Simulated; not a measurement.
Reaction (redistribution): `O[SiH2][SiH](O)[SiH3]` + `C=CC=[Se]` → `[SiH3]C=[Se]` + `C=C[SiH](O)[SiH2]O`

Program: an electronic-structure code. Geometries: PBE0-D4/def2-TZVP. ΔE: electronic, gas phase. CCSD(T)/CBS is the MP2 limit (def2-TZVPP, def2-QZVPP) plus CCSD(T) − MP2 in def2-TZVPP, frozen cores. DFT in def2-TZVPP. B3LYP here is the variant with VWN-RPA as its local correlation; programs differ in this. For Se outer-core shells are correlated without core-valence functions, which leaves a few kJ/mol of doubt a bond. Scalar relativity is left out up to krypton. One conformer a species, not always the lowest.

`O[SiH2][SiH](O)[SiH3]`:

Cartesian coordinates in Å:
```
O 0.371 -1.045 -2.393
Si -0.827 -0.743 -1.277
Si 0.277 0.849 0.058
O 1.884 0.668 -0.312
Si -0.055 0.512 2.349
H 0.223 -1.725 -3.051
H -2.072 -0.252 -1.936
H -1.191 -1.995 -0.551
H -0.205 2.218 -0.296
H 2.042 0.211 -1.144
H 0.711 1.487 3.171
H 0.347 -0.867 2.739
H -1.506 0.681 2.643
```

`C=CC=[Se]`:

Z-matrix (Å, degrees):
```
C
C 1 1.336
H 1 1.085 2 120.6
H 1 1.083 2 121.1 3 180.0
C 2 1.446 1 125.2 3 -0.0
H 2 1.087 1 119.1 3 -180.0
Se 5 1.765 2 128.1 1 0.0
H 5 1.088 2 114.7 1 -180.0
```

`[SiH3]C=[Se]`:

Cartesian coordinates in Å:
```
Si 0.727 -0.241 -0.263
C -0.922 0.443 0.297
Se -2.150 -0.504 1.116
H 1.816 0.546 0.379
H 0.842 -0.066 -1.737
H 0.828 -1.671 0.104
H -1.141 1.494 0.104
```

`C=C[SiH](O)[SiH2]O`:

Z-matrix (Å, degrees):
```
Si
C 1 1.854
Si 1 2.352 2 111.3
O 1 1.659 2 107.4 3 119.8
H 1 1.496 2 110.3 3 -122.0
C 2 1.331 1 123.5 3 17.2
H 2 1.090 1 118.1 3 -164.3
O 3 1.660 1 108.1 2 -57.4
H 3 1.494 1 110.9 2 64.1
H 3 1.496 1 110.3 2 -178.6
H 4 0.958 1 117.0 2 154.0
H 6 1.087 2 122.0 1 178.0
H 6 1.087 2 122.0 1 -1.2
H 8 0.958 3 117.4 1 -177.2
```

| level | ΔE (kcal/mol) | difference from CCSD(T)/CBS |
| --- | --- | --- |
| PBE-D4 | 5.4 | 5.9 |
| r2SCAN-D4 | 3.6 | 4.1 |
| PBE0-D4 | 4.0 | 4.5 |
| B3LYP-D4 | 1.9 | 2.4 |
| ωB97X-V | 0.4 | 0.9 |
| ωB97M-V | -1.1 | -0.6 |
| B2PLYP | 0.4 | 0.9 |
| PBE | 5.5 | 6.0 |
| r2SCAN | 3.7 | 4.2 |
| PBE0 | 4.1 | 4.6 |
| B3LYP | 2.0 | 2.5 |
| HF/def2-TZVPP | -2.5 | -2.0 |
| MP2/def2-TZVPP | -1.6 | -1.1 |
| SCS-MP2/def2-TZVPP | -2.6 | -2.1 |
| CCSD/def2-TZVPP | -1.5 | -1.0 |
| CCSD(T)/def2-TZVPP | -0.6 | -0.1 |
| HF/def2-QZVPP | -2.8 | -2.3 |
| MP2/def2-QZVPP | -1.6 | -1.1 |
| SCS-MP2/def2-QZVPP | -2.7 | -2.2 |
| HF/CBS(def2) | -2.8 | -2.3 |
| MP2/CBS(def2) | -1.5 | -1.0 |
| CCSD/CBS(def2) | -1.4 | -0.9 |
| CCSD(T)/CBS | -0.5 | 0 |

Largest T1 diagnostic among the species: 0.018.

In def2-TZVPP, CCSD(T) changes the Hartree–Fock value by +1.9 kcal/mol (the triples alone add +0.9 kcal/mol) and MP2 changes it by +0.9 kcal/mol. From PBE to PBE0 (25 % exact exchange), in def2-TZVPP and without D4, ΔE moves by −1.4 kcal/mol.

CCSD(T)/CBS has its own doubt, a few kJ/mol and more with outer-core shells, so smaller differences from it don't rank the levels.

Wall times of runs on species here (7 to 14 atoms): PBE-D4/def2-TZVPP single point (4 runs), 1.9 to 4.3 s each on 2 to 4 threads, plus one NVIDIA H100 GPU for one of the runs; r2SCAN-D4/def2-TZVPP single point (4 runs), 3 to 7 s each on 2 to 4 threads, plus one NVIDIA H100 GPU for one of the runs; B97M-V/def2-TZVPP single point (2 runs), 5.5 to 9.5 s each on 2 threads; wB97M-V/def2-TZVPP single point (4 runs), 5.5 to 19 s each on 2 to 4 threads, plus one NVIDIA H100 GPU for one of the runs; PBE0-D4/def2-TZVP relaxation (4 runs), 13 s to 2.3 min each on 2 to 4 threads, plus one NVIDIA H100 GPU for one of the runs; PBE0-D4/def2-TZVP vibrational analysis (2 runs), 1.8 to 2.1 min each on 2 threads. They ran on various AMD EPYC, Arm Neoverse and Intel Xeon processors. The hosts and some GPUs were shared, and the program was a development build.
